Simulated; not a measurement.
Pu71+, configuration [Ar] 3d5 (the NIST ground configuration).

Calculated with a radial shooting solver on a logarithmic mesh with Libxc functionals: Dirac Kohn-Sham, PBEsol, spin-unpolarised, spherical densities, finite nucleus; open shells fill j = l - 1/2 first; Fermi nuclear charge, rms radius 5.8948 fm.

Energy parts (eV):
| part | energy |
|---|---|
| total | -658382.00 |
| kinetic | 843557.12 |
| electron-nucleus | -1572099.52 |
| Hartree | 77883.35 |
| exchange-correlation | -7722.94 |

Orbitals (lengths in bohr, moments of r in powers of bohr; r(90%) holds 90 % of the orbital's charge):
orbital	occ.	eigenvalue (eV)	<1/r>	r(90%)	small-component weight
1s1/2	2	-127330.4	127.2	0.0246	1.34e-01
2s1/2	2	-28302.79	32.50	0.0862	3.19e-02
2p1/2	2	-27570.57	32.47	0.0745	3.21e-02
2p3/2	4	-23269.31	23.49	0.0881	2.70e-02
3s1/2	2	-10694.68	12.33	0.202	1.19e-02
3p1/2	2	-10390.42	12.24	0.193	1.18e-02
3p3/2	4	-9294.647	9.829	0.215	1.04e-02
3d3/2	4	-8859.295	9.690	0.190	1.02e-02
3d5/2	1	-8629.774	9.214	0.196	9.87e-03
4s1/2	0	-5497.771	6.185	0.375	5.86e-03
4p1/2	0	-5364.530	6.128	0.369	5.80e-03
4p3/2	0	-4953.052	5.227	0.399	5.31e-03

The highest occupied level is 3d5/2 at -8629.8 eV. For comparison, the ionisation energy in NIST's Atomic Spectra Database is 8710 eV (theoretical). In exact Kohn-Sham theory the highest level is minus the ionisation energy; the functional's error, spin-orbit coupling or QED terms that a run lacks, the filling of open shells and the uncertainty of a tabulated value can all part the two. The density falls to 0.001 e/bohr^3 at r = 0.48 bohr. Summed over all electrons, <r^2> = 0.2953 bohr^2, which gives a Langevin (diamagnetic) susceptibility term of -0.234 x 10^-6 cm^3/mol.

Beside tabulated values, note that spin-unpolarised runs miss the spin-polarisation part of the exchange energy of open shells.

Run time: the run behind this took 0.08 s on one thread (processor not recorded).
